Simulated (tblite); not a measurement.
C6H5F2O2 (doublet state).
Cartesian coordinates in Å at the GFN2-xTB level; atoms count from 1:
```
atom  x, y, z in Å
O1    -0.247    2.235    0.549
C2    -0.772    1.165    0.434
C3    -2.137    0.729    0.416
C4    -2.303   -0.547    0.099
C5    -0.992   -1.237   -0.160
C6     0.043   -0.182    0.257
O7     1.044   -0.075   -0.729
C8     2.146    0.646   -0.391
F9     2.947    0.679   -1.459
F10    2.845    0.020    0.595
H11   -3.239   -1.069    0.018
H12   -0.894   -2.172    0.390
H13   -0.874   -1.451   -1.224
H14    0.483   -0.409    1.237
H15    1.945    1.677   -0.053
```

Level: GFN2-xTB in tblite, geometry and Hessian alike; calculated harmonic values, unscaled, isolated species. This tight-binding method is rough: wavenumbers can miss measured ones by several per cent, in bad cases by 10 to 20. One conformer, not necessarily the lowest. Open shells enter through the occupations alone, without spin polarisation, and single modes of such species can be off by tens of per cent.

Harmonic wavenumbers (cm⁻¹): 45.8, 53.4, 100.6, 152.1, 229.4, 294.6, 319.7, 429.3, 489.3, 499.4, 573.4, 616.1, 676.4, 692.8, 782.5, 790.1, 920.1, 973.7, 983.7, 1013.1, 1033.6, 1068.0, 1107.9, 1118.7, 1128.6, 1168.3, 1204.9, 1238.1, 1262.6, 1265.0, 1292.7, 1424.1, 1608.7, 1805.3, 2889.1, 2890.2, 2979.5, 2995.4, 3134.9.

A = 2729, B = 873.8, C = 763.1 MHz; mass 147.026 u (most abundant isotopes); point group C1, symmetry number 1; spin multiplicity 2.

Question: What is the zero-point energy?

Answer: ½Σν̃ = 21626 cm⁻¹ = 61.83 kcal/mol.

Question: Give the ideal-gas entropy at 500 K and 1 bar in the rigid-rotor, harmonic-oscillator model (classical rotation).

Answer: Translation 43.46, rotation 31.10, vibration 43.26, spin (R ln 2) 1.38: S = 119.2 cal/(mol K).

Question: And Cp and H(500 K) − H(0)?

Answer: Cp = 50.20 cal/(mol K), of which vibrations give 42.25 (their classical limit is 39 R = 77.5); H(500 K) − H(0) = 14.92 kcal/mol without the zero-point energy, 10.95 from vibrations.

Question: Which modes carry the vibrational entropy at 500 K?

Answer: 45.8 cm⁻¹: 6.02; 53.4 cm⁻¹: 5.71; 100.6 cm⁻¹: 4.46; 152.1 cm⁻¹: 3.64; 229.4 cm⁻¹: 2.85; 294.6 cm⁻¹: 2.37 cal/(mol K); the other 33 give 18.21 together.

Question: How do the functions run with temperature in this model?

Answer: 
| T (K) | S (cal/(mol K)) | Cp (cal/(mol K)) | H − H(0) (kcal/mol) | G − H(0) (kcal/mol) | ln q(vib) |
| --- | --- | --- | --- | --- | --- |
| 150 | 79.1 | 21.0 | 2.21 | -9.65 | 2.96 |
| 250 | 91.8 | 29.8 | 4.74 | -18.21 | 5.21 |
| 298.15 | 97.4 | 34.3 | 6.29 | -22.76 | 6.27 |
| 400 | 108.8 | 43.1 | 10.24 | -33.27 | 8.54 |
| 600 | 128.9 | 55.8 | 20.23 | -57.09 | 12.93 |
| 900 | 153.8 | 66.7 | 38.77 | -99.62 | 19.14 |

q(vib) and H(0) count from the zero-point level.

Question: Blend soft modes into free rotors: weight 1/[1 + (100 cm⁻¹/ν̃)⁴] for the oscillator and the rest for a rotor with moment μB/(μ + B), μ = h/(8π²ν), B = 10⁻⁴⁴ kg m². What vibrational entropy results?

Answer: 39.22 cal/(mol K) in place of 43.26, which changes −T·S at 500 K by +2.02 kcal/mol.

Hindered rotation and anharmonicity are outside this model. Other conformers, if any are populated, would add a mixing term that is left out. The structure is chiral; the term R ln 2 for an equal mix with its mirror image is left out.

Time and hardware: the GFN2-xTB harmonic vibrations run behind this (15 atoms in its input) took 0.5 s of wall time on one thread of Arm Neoverse V1, with a peak memory of 0.18 GiB. The host was shared with other jobs, which can slow a run.
